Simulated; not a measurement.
Saddle point of CH₉NOSi, singlet (CH₆OSi ([CH3][O][SiH3]) + NH₃ → SiNH₅ ([NH2][SiH3]) + CH₄O ([CH3][OH]); bonds formed: Si1–N8, O2–H7; bonds broken: Si1–O2, H7–N8), PBE0-D4/def2-TZVP structure:

Si1  (-0.511, 1.034, 0.520)
O2  (0.137, -0.290, -0.862)
C3  (-0.493, -1.500, -1.150)
H4  (-1.519, -0.007, 0.880)
H5  (-0.755, 1.994, -0.583)
H6  (-0.688, 1.947, 1.720)
H7  (1.109, -0.106, -0.074)
N8  (1.307, 0.678, 0.835)
H9  (0.123, -2.358, -0.851)
H10  (-0.691, -1.586, -2.224)
H11  (-1.453, -1.579, -0.620)
H12  (1.504, 0.319, 1.761)
H13  (1.929, 1.454, 0.649)
(Å)

Energies are electronic, without zero-point energy. Barriers and step energies count from the start structure reached by relaxing down the imaginary mode; all methods use the PBE0-D4 structures, on which another method's saddle can fall below an end. Program: an electronic-structure code. Basis: def2-TZVPP, with def2-QZVPP for the basis limit. Cores are frozen in the correlated methods. B3LYP uses VWN-RPA correlation. Extrapolation: Hartree–Fock as exp(−7.88 √X), correlation as X^−2.97.

```csv
method,barrier (kcal/mol),step energy (kcal/mol)
SPW92,16.26,5.57
PBE-D4,25.21,6.26
BLYP-D4,?,7.84
r2SCAN-D4,28.75,7.81
B97M-V,33.25,9.12
PBE0-D4,28.39,6.63
B3LYP-D4,32.61,8.00
r2SCAN0-D4,?,7.82
BHLYP-D4,36.63,8.75
CAM-B3LYP-D4,32.51,8.07
wB97X-V,32.21,7.99
wB97M-V,?,8.21
B2PLYP,33.36,8.04
PBE-QIDH,30.70,7.39
RPA on PBE,33.59,8.33
HF,48.60,9.60
MP2,31.49,8.25
CCSD,35.65,8.34
CCSD(T),33.20,8.14
```

Problem. Fill in the withheld barriers. (An estimate is asked for; the value comes from the calculation.)

Solution. Computed: BLYP-D4 30.60; r2SCAN0-D4 30.68; wB97M-V 31.69 kcal/mol. Each is the energy of the saddle less that of the start structure, by the same method.

For comparison, the barrier by CCSD(T) at an estimated basis limit (MP2 extrapolated from triple and quadruple zeta, plus CCSD(T) − MP2 in triple zeta) is 33.20 kcal/mol.

No T1 diagnostic of these runs exceeds 0.011.

Labels in which every atom is bracketed show which atoms are joined, not bond orders.

For scale, one of the runs: CCSD(T)/def2-TZVPP, 261 basis functions, launched by `dft run in.yaml --threads 4 --pin off --events-out ev --progress --plain --max-ram 9574MiB`. The run took 2.1 min on 4 CPU threads of an Arm Neoverse V2 (shared host), with 6.3 GiB of host memory at its peak.
